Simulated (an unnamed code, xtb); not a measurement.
One start, two levels: C4H7F (intended: SMILES C/C=C(/C)F), torsions set: H6-C1-C2-C3 = -120 deg, F5-C3-C4-H10 = -60 deg.

```xyz
12

C     -0.7596     1.3061    -1.1985
C     -0.3342     0.0068    -0.5856
C      0.3289    -0.0349     0.5792
C      0.7441    -1.3461     1.1730
F      0.6337     1.1163     1.2383
H     -1.8643     1.3299    -1.3094
H     -0.4328     2.1528    -0.5584
H     -0.2969     1.4163    -2.2015
H     -0.5738    -0.9171    -1.1058
H      1.8483    -1.3792     1.2820
H      0.4247    -2.1794     0.5120
H      0.2818    -1.4716     2.1749
```
Charge 0, spin multiplicity 1.

With GFN2-xTB (xtb 6.7.1) the first stationary point (minimum) lies 13.86 kJ/mol below the start; the intended bonds are there; point group Cs.

Q: What does PBE0-D3(BJ)/def2-TZVP, restricted in the unnamed code give from the same start?

A: The same connectivity: the first stationary point (minimum) lies 16.73 kJ/mol below the start; the intended bonds are there; point group Cs.
Bond lengths (Å): C1–C2 1.489, C1–H6 1.094, C1–H7 1.090, C1–H8 1.094, C2–C3 1.324, C2–H9 1.085, C3–C4 1.480, C3–F5 1.352, C4–H10 1.094, C4–H11 1.089, C4–H12 1.094; angles (°): C2–C1–H6 111.0, C2–C1–H7 111.4, C2–C1–H8 111.0, H6–C1–H7 108.2, H6–C1–H8 106.8, H7–C1–H8 108.2, C1–C2–C3 125.5, C1–C2–H9 118.4, C3–C2–H9 116.1, C2–C3–C4 128.5, C2–C3–F5 119.7, C4–C3–F5 111.8, C3–C4–H10 110.5, C3–C4–H11 110.5 (the first ones only).  Bonds are judged by distance (1.2 times the sum of covalent radii, 1.32 for bridging hydrogen, 1.5 where pieces are held stiffly; atoms across a flat four-ring of two O, N, S or halogen bridges, and doubly bridged s-block atoms, are not joined).
